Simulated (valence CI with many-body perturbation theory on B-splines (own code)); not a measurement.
## E1 transitions of At III

Method: valence CI with perturbative core correlation (CI+MBPT): five valence electrons over a frozen Dirac-Fock core [Xe] 4f14 5d10, a basis of 11 s, 11 p, 10 d, 8 f, 5 g, 2 h functions for each j, with the one-electron correlation potential Σ1, the two-electron term Σ2, the three-electron term Σ3, Breit, model QED; selected CI, second order for the rest, scaled by the run's own slope (own B-spline code, finite nucleus).

No measured spectrum was set against this ion. As an estimate, levels hold to about 250 cm⁻¹ or 0.2 % of their energy and the worst to 1 %, as in measured heavy ions of charge 2 to 7. Among the levels kept, up to 3100 cm⁻¹ of a level comes from second order outside the variational space, and about a tenth of that is noise between levels of different J, which matters for small intervals.

Lines 101 to 150 of 598 in falling wavelength, among levels below 23.977 eV, chosen from the strongest by gf and those to the six lowest levels. Wavelengths and rates use the calculated energies, so an error of 200 cm⁻¹ moves a line at 9159 Å by 1.8 % and its rate by three times that or more. Electric multipoles are in the length gauge, E1 and E2 with the static RPA response of the core. Weak lines are less certain than strong ones. Lines between different terms over intervals too small for the method are left out, as are lines whose strength nearly cancels. Where a level lies close to another of its J and parity, the split of strength between their lines is uncertain. The highest levels of a list are the least certain.

Levels are named by their leading jj configuration (3d3/2^4 stands for four electrons in 3d with j = 3/2), which in mixed levels can hold well under half, so a name can repeat and another be missing. Letters in brackets count levels of one name in rising energy.

| λ vac (Å) | Upper | Lower | A (s⁻¹) | S (a.u.) with core polarisation | S without |
| --- | --- | --- | --- | --- | --- |
| 9159 | (6s^2 6p1/2 6p3/2 6f7/2) J=7/2 | (6s^2 6p1/2 6p3/2 7d5/2) J=5/2 [a] | 2.17e+07 | 6.58e+01 | 6.63e+01 |
| 9099 | (6s^2 6p1/2 6p3/2 7p3/2) J=1/2 [b] | (6s^2 6p1/2^2 8s) J=1/2 | 1.35e+07 | 1.00e+01 | 1.01e+01 |
| 9004 | (6s^2 6p1/2^2 6g7/2) J=7/2 | (5f7/2 6s^2 6p1/2 6p3/2) J=5/2 [b] | 4.11e+06 | 1.18e+01 | 1.19e+01 |
| 8991 | (6s^2 6p1/2 6p3/2 8p3/2) J=3/2 [b] | (6s^2 6p1/2 6p3/2 7d3/2) J=3/2 [a] | 7.08e+06 | 1.02e+01 | 1.02e+01 |
| 8986 | (6s^2 6p1/2 6p3/2 8p1/2) J=3/2 [b] | (6s^2 6p1/2 6p3/2 8s) J=5/2 | 2.34e+07 | 3.35e+01 | 3.37e+01 |
| 8791 | (6s^2 6p1/2^2 6f5/2) J=5/2 | (6s^2 6p1/2^2 7d5/2) J=5/2 | 3.79e+06 | 7.63e+00 | 7.67e+00 |
| 8771 | (6s^2 6p1/2^2 6f7/2) J=7/2 | (6s^2 6p1/2^2 7d5/2) J=5/2 | 5.00e+07 | 1.33e+02 | 1.34e+02 |
| 8735 | (6s^2 6p1/2 6p3/2 8p3/2) J=5/2 [b] | (6s^2 6p1/2 6p3/2 7d3/2) J=3/2 [a] | 2.18e+07 | 4.30e+01 | 4.33e+01 |
| 8631 | (6s^2 6p1/2 6p3/2 8p3/2) J=1/2 [a] | (6s^2 6p3/2^2 6d3/2) J=3/2 [b] | 8.28e+06 | 5.26e+00 | 5.25e+00 |
| 8604 | (6s^2 6p1/2^2 9s) J=1/2 | (6s^2 6p1/2^2 8p3/2) J=3/2 | 7.49e+07 | 4.71e+01 | 4.70e+01 |
| 8548 | (6s^2 6p1/2^2 7g9/2) J=9/2 | (6s^2 6p1/2^2 7f7/2) J=7/2 | 3.82e+06 | 1.18e+01 | 1.18e+01 |
| 8518 | (6s^2 6p1/2 6p3/2 8p3/2) J=3/2 [a] | (6s^2 6p1/2 6p3/2 8s) J=1/2 | 2.98e+07 | 3.64e+01 | 3.65e+01 |
| 8459 | (6s^2 6p1/2 6p3/2 7d3/2) J=5/2 [b] | (5f5/2 6s^2 6p1/2 6p3/2) J=7/2 [b] | 6.45e+06 | 1.16e+01 | 1.14e+01 |
| 8448 | (6s^2 6p3/2^2 7p1/2) J=5/2 | (6s^2 6p3/2^2 6d3/2) J=3/2 [a] | 2.77e+06 | 4.95e+00 | 5.01e+00 |
| 8325 | (6s^2 6p1/2^2 7g7/2) J=7/2 | (6s^2 6p1/2^2 7f5/2) J=5/2 | 2.09e+06 | 4.76e+00 | 4.75e+00 |
| 8323 | (6s^2 6p1/2 6p3/2 8p3/2) J=3/2 [b] | (6s^2 6p1/2 6p3/2 8s) J=3/2 [b] | 3.70e+07 | 4.21e+01 | 4.23e+01 |
| 8313 | (6s^2 6p1/2 6p3/2 8p1/2) J=3/2 [b] | (6s^2 6p3/2^2 6d5/2) J=5/2 [b] | 4.33e+06 | 4.91e+00 | 4.92e+00 |
| 8307 | (6s^2 6p1/2 6p3/2 8p3/2) J=7/2 | (6s^2 6p1/2 6p3/2 8s) J=5/2 | 5.53e+07 | 1.25e+02 | 1.26e+02 |
| 8306 | (6s^2 6p1/2 6p3/2 6f5/2) J=7/2 | (6s^2 6p1/2 6p3/2 7d5/2) J=5/2 [a] | 3.23e+07 | 7.32e+01 | 7.37e+01 |
| 8289 | (6s^2 6p1/2 6p3/2 6f5/2) J=5/2 | (6s^2 6p1/2 6p3/2 7d3/2) J=3/2 [a] | 8.69e+06 | 1.47e+01 | 1.48e+01 |
| 8254 | (6s^2 6p1/2 6p3/2 8p3/2) J=1/2 [a] | (6s^2 6p1/2 6p3/2 8s) J=1/2 | 3.92e+07 | 2.18e+01 | 2.19e+01 |
| 8215 | (6s^2 6p1/2 6p3/2 8p3/2) J=5/2 [b] | (6s^2 6p1/2 6p3/2 7d3/2) J=5/2 [a] | 3.66e+06 | 6.01e+00 | 6.06e+00 |
| 8166 | (6s^2 6p1/2 6p3/2 8p3/2) J=3/2 [b] | (6s^2 6p1/2 6p3/2 8s) J=5/2 | 1.16e+07 | 1.25e+01 | 1.25e+01 |
| 8147 | (6s^2 6p1/2^2 6g9/2) J=9/2 | (5f5/2 6s^2 6p1/2 6p3/2) J=7/2 [b] | 1.04e+07 | 2.79e+01 | 2.79e+01 |
| 8124 | (6s^2 6p1/2 6p3/2 8p3/2) J=5/2 [a] | (6s^2 6p1/2 6p3/2 8s) J=3/2 [a] | 5.93e+07 | 9.42e+01 | 9.47e+01 |
| 8103 | (6s^2 6p1/2 6p3/2 8p3/2) J=5/2 [b] | (6s^2 6p1/2 6p3/2 8s) J=3/2 [b] | 6.32e+06 | 9.95e+00 | 1.00e+01 |
| 8095 | (6s^2 6p1/2 6p3/2 7d3/2) J=1/2 [b] | (5f5/2 6s^2 6p1/2 6p3/2) J=1/2 | 8.99e+06 | 4.71e+00 | 4.64e+00 |
| 8061 | (6s^2 6p1/2 6p3/2 6f7/2) J=9/2 | (6s^2 6p1/2 6p3/2 7d5/2) J=7/2 [a] | 7.64e+07 | 1.97e+02 | 1.99e+02 |
| 8056 | (6s^2 6p1/2^2 8p3/2) J=3/2 | (6s^2 6p1/2^2 8s) J=1/2 | 6.48e+07 | 6.69e+01 | 6.73e+01 |
| 8033 | (6s^2 6p1/2 6p3/2 6f7/2) J=7/2 | (6s^2 6p1/2 6p3/2 7d5/2) J=7/2 [a] | 1.04e+07 | 2.13e+01 | 2.15e+01 |
| 8016 | (6s^2 6p1/2 6p3/2 8p3/2) J=3/2 [a] | (6s^2 6p1/2 6p3/2 8s) J=3/2 [a] | 1.96e+07 | 1.99e+01 | 2.00e+01 |
| 7955 | (6s^2 6p1/2 6p3/2 8p3/2) J=5/2 [b] | (6s^2 6p1/2 6p3/2 8s) J=5/2 | 1.53e+07 | 2.28e+01 | 2.29e+01 |
| 7893 | (6s^2 6p1/2 6p3/2 6f7/2) J=7/2 | (6s^2 6p1/2 6p3/2 7d3/2) J=5/2 [a] | 2.82e+07 | 5.48e+01 | 5.52e+01 |
| 7893 | (6s^2 6p1/2 6p3/2 6f5/2) J=3/2 | (6s^2 6p1/2 6p3/2 7d3/2) J=3/2 [a] | 1.31e+07 | 1.27e+01 | 1.28e+01 |
| 7847 | (6s^2 6p1/2^2 6h9/2) J=9/2 | (5g7/2 6s^2 6p1/2^2) J=7/2 | 1.37e+08 | 3.27e+02 | 3.27e+02 |
| 7846 | (6s^2 6p1/2^2 6h11/2) J=11/2 | (5g9/2 6s^2 6p1/2^2) J=9/2 | 1.40e+08 | 4.01e+02 | 4.00e+02 |
| 7830 | (6s^2 6p1/2^2 6h9/2) J=9/2 | (5g9/2 6s^2 6p1/2^2) J=9/2 | 3.14e+06 | 7.43e+00 | 7.42e+00 |
| 7820 | (6s^2 6p1/2 6p3/2 6f5/2) J=5/2 | (6s^2 6p1/2 6p3/2 7d3/2) J=5/2 [a] | 7.56e+06 | 1.07e+01 | 1.08e+01 |
| 7782 | (6s^2 6p1/2 6p3/2 8p3/2) J=1/2 [a] | (6s^2 6p1/2 6p3/2 8s) J=3/2 [a] | 1.54e+07 | 7.18e+00 | 7.24e+00 |
| 7722 | (6s^2 6p1/2 6p3/2 7p3/2) J=3/2 [a] | (6s^2 6p1/2 6p3/2 6d5/2) J=5/2 [b] | 1.15e+07 | 1.05e+01 | 1.05e+01 |
| 7718 | (6s^2 6p1/2 6p3/2 6f5/2) J=5/2 | (6s^2 6p1/2 6p3/2 8s) J=3/2 [b] | 3.17e+07 | 4.31e+01 | 4.34e+01 |
| 7706 | (6s^2 6p1/2 6p3/2 8p3/2) J=1/2 [b] | (6s^2 6p1/2 6p3/2 8s) J=3/2 [b] | 3.15e+07 | 1.42e+01 | 1.43e+01 |
| 7612 | (6s^2 6p1/2 6p3/2 7d5/2) J=5/2 [b] | (5f5/2 6s^2 6p1/2 6p3/2) J=7/2 [b] | 3.67e+06 | 4.80e+00 | 4.74e+00 |
| 7592 | (6s^2 6p1/2 6p3/2 7d3/2) J=3/2 [b] | (5f5/2 6s^2 6p1/2 6p3/2) J=3/2 [b] | 7.47e+06 | 6.45e+00 | 6.35e+00 |
| 7583 | (6s^2 6p1/2 6p3/2 6f5/2) J=5/2 | (6s^2 6p1/2 6p3/2 8s) J=5/2 | 1.33e+07 | 1.72e+01 | 1.73e+01 |
| 7579 | (6s^2 6p1/2 6p3/2 6f5/2) J=3/2 | (6s^2 6p1/2 6p3/2 7d3/2) J=1/2 [a] | 6.24e+07 | 5.36e+01 | 5.41e+01 |
| 7532 | (6s^2 6p1/2 6p3/2 7d5/2) J=7/2 [b] | (5f7/2 6s^2 6p1/2 6p3/2) J=9/2 [b] | 1.71e+07 | 2.89e+01 | 2.85e+01 |
| 7503 | (6s^2 6p1/2^2 8d3/2) J=3/2 | (6s^2 6p1/2^2 8p3/2) J=3/2 | 1.69e+07 | 1.41e+01 | 1.41e+01 |
| 7471 | (6s^2 6p1/2 6p3/2 7d5/2) J=3/2 [b] | (5f7/2 6s^2 6p1/2 6p3/2) J=5/2 [b] | 1.40e+07 | 1.16e+01 | 1.14e+01 |
| 7442 | (6s^2 6p1/2^2 6f5/2) J=5/2 | (6s^2 6p1/2^2 7d3/2) J=3/2 | 7.17e+07 | 8.75e+01 | 8.83e+01 |

Timing: the run behind this took 10 min (wall time) on one thread of Intel Xeon at 2.3 GHz. The host was shared with other jobs.
